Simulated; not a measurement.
Results of a calculation; reference values are marked as such.
As0.5+, configuration [Ar] 3d10 4s2 4p(up 2, down 0.5) (fractional occupations, a model configuration).

Level of theory: non-relativistic Kohn-Sham, PBEsol, spin-polarised, spherical densities, point nucleus (a radial shooting solver on a logarithmic mesh with Libxc functionals).

Energy parts (hartree):
total: -2233.80137
kinetic: 2232.25007
electron-nucleus: -5340.44288
Hartree: 955.33725
exchange-correlation: -80.94581

Orbitals (lengths in bohr, moments of r in powers of bohr; r(90%) holds 90 % of the orbital's charge):
orbital  occ.  eigenvalue (hartree)       <r^4>  r(90%)
1s up       1             -423.9062  0.00002114  0.0826
1s down     1             -423.9038  0.00002114  0.0826
2s up       1             -53.30221    0.004373   0.319
2s down     1             -53.30110    0.004373   0.319
2p up       3             -47.69669    0.003063   0.292
2p down     3             -47.69461    0.003063   0.292
3s up       1              -6.91321      0.2947   0.910
3s down     1              -6.91034      0.2941   0.910
3p up       3              -5.02171      0.3572   0.954
3p down     3              -5.01834      0.3557   0.954
3d up       5              -1.70246      0.7852    1.13
3d down     5              -1.69709      0.7631    1.13
4s up       1              -0.69110       30.11    2.90
4s down     1              -0.64497       30.48    2.90
4p up       2              -0.35442       78.51    3.67
4p down   0.5              -0.30812       88.07    3.78

The highest occupied level is 4p down at -8.384 eV. Spin moment in Bohr magnetons: 1.5. The density falls to 0.001 e/bohr^3 at r = 4.16 bohr. Virial ratio -V/T = 2.00069. The electron density at the nucleus is 2.468e+04 e/bohr^3.

Cost: the run behind this needed 0.21 s of wall time on one thread (processor not recorded).
